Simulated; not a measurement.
Consider the ligand exchange at the Si–C bond: `N=[C]([AlH2])[SiH3]` + `[AlH2][SeH]` → `[AlH2][Se][SiH3]` + `N=[CH][AlH2]`.

Isolated molecules relaxed with PBE0-D4/def2-TZVP; ΔE leaves out vibrations. CCSD(T)/CBS is the MP2 limit (def2-TZVPP, def2-QZVPP) plus CCSD(T) − MP2 in def2-TZVPP, frozen cores. Functionals use def2-TZVPP. For Se outer-core shells are correlated without core-valence functions, which leaves a few kJ/mol of doubt a bond. Scalar relativity is left out up to krypton. One conformer a species, not always the lowest.

`N=[C]([AlH2])[SiH3]`:

```xyz
10

N     0.081   -0.741   -1.573
C     0.034   -0.169   -0.423
Al    0.734    1.688   -0.280
Si   -0.703   -1.178    0.997
H     0.494   -0.129   -2.289
H     1.277    2.223   -1.675
H     0.757    2.548    1.052
H    -1.126   -2.530    0.556
H    -1.864   -0.429    1.555
H     0.316   -1.282    2.080
```

`[AlH2][SeH]`:

Z-matrix (Å, degrees):
```
Al
Se 1 2.314
H 1 1.579 2 116.3
H 1 1.580 2 119.2 3 180.0
H 2 1.469 1 92.2 3 179.9
```

`[AlH2][Se][SiH3]`:

Z-matrix (Å, degrees):
```
Si
Se 1 2.284
H 1 1.484 2 111.0
H 1 1.484 2 111.1 3 -121.7
H 1 1.484 2 106.5 3 119.1
Al 2 2.311 1 94.8 3 60.9
H 6 1.579 2 117.5 1 180.0
H 6 1.583 2 118.3 1 -0.0
```

`N=[CH][AlH2]`:

```xyz
7

N     0.811    1.057    0.804
C    -0.270    0.487    0.432
Al   -0.038   -1.009   -0.843
H     0.637    1.820    1.466
H    -1.245    0.829    0.818
H     1.419   -1.364   -1.340
H    -1.314   -1.819   -1.336
```

```tsv
level	ΔE (kJ/mol)
r2SCAN0	-77.4
CCSD(T)/def2-TZVPP	-72.1
```

Q: What does CCSD(T)/CBS give? (Best estimate.)

A: The calculation gave: -75.6 kJ/mol. The listed levels differ from it by -1.8, 3.5 kJ/mol.

Largest T1 diagnostic among the species: 0.013.

At CCSD(T), def2-SVP lies +6.0 kJ/mol from the extrapolated value and def2-TZVPP +3.5 kJ/mol. In def2-TZVPP, CCSD(T) changes the Hartree–Fock value by +10.3 kJ/mol (the triples alone add +1.9 kJ/mol) and MP2 changes it by +4.8 kJ/mol.

CCSD(T)/CBS has its own doubt, a few kJ/mol and more with outer-core shells, so smaller differences from it don't rank the levels.

Wall times of runs on species here (5 to 10 atoms): CCSD(T)/def2-SVP single point (4 runs), 0.65 to 4 s each; PBE0-D4/def2-TZVPP single point (4 runs), 1.4 to 4.4 s each; MP2/def2-QZVPP single point (4 runs), 6.5 to 25 s each; PBE0-D4/def2-TZVP relaxation (4 runs), 8 to 77 s each; CCSD(T)/def2-TZVPP single point (4 runs), 9.5 to 86 s each; PBE0-D4/def2-TZVP vibrational analysis (4 runs), 34 s to 2.5 min each. They ran on 2 threads of Arm Neoverse V1 or Arm Neoverse V2 (where recorded). Some hosts were shared with other jobs. The program was a development build.
